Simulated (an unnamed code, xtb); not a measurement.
## Ligand exchange: BrF + SiH3Cl → SiH3F + BrCl

Species: BrF (bromine fluoride), singlet; SiH3Cl (chlorosilane) `[SiH3]Cl`, singlet; SiH3F `F[SiH3]`, singlet; BrCl (bromine chloride), singlet. The partners trade Br for SiH3: F–Br and Cl–SiH3 bonds give way to F–SiH3 and Cl–Br.

Shapes, held fixed at every level: PBE0-D4/def2-TZVP; BrCl at the measured bond length. Programs: unnamed code, xtb 6.7.1. Electronic energies: no zero-point or thermal term.

| level | kind | ΔE (kJ/mol) | core time (sum over the molecules) |
| --- | --- | --- | --- |
| GFN0-xTB | semi-empirical | -61.9 | — |
| PBE/STO-3G | GGA | -15.8 | 3.9 s |
| revPBE/STO-3G | GGA | -14.9 | 3.4 s |
| r2SCAN/STO-3G | meta-GGA | -13.0 | 8 s |
| PBE0/STO-3G | global hybrid | -8.3 | 3.4 s |
| HSE06/STO-3G | range-separated hybrid | -8.6 | 4.3 s |
| wB97X/STO-3G | range-separated hybrid | -3.8 | 14 s |
| FCI/STO-3G | exact in the basis | +8.3 | 1.7 s |
| B3LYP/6-31G* (Cartesian functions) | global hybrid | -140.5 | 8.1 s |

B3LYP/6-31G* (Cartesian functions) gives ΔE = -140.5 kJ/mol; the levels span -140.5 to +8.3. They disagree on the sign: 1 of 9 are positive. GFN0-xTB strays far from the other rows. The median of the levels is -13.0. No measured value is set beside it here. Relativity is left out for Br unless named. Core time is wall time times threads, on shared x86 and Arm servers, and rough. Rows in sets without polarisation functions are far from converged.

Cost: timed runs on various AMD EPYC, Arm Neoverse and Intel Xeon processors (where recorded). Of these: PBE0-D4/def2-TZVP vibrational analysis in the unnamed code (3 runs, 2 to 5 atoms), 7 to 13 s each on 2 threads. Some hosts were shared, and the unnamed code was a development build.
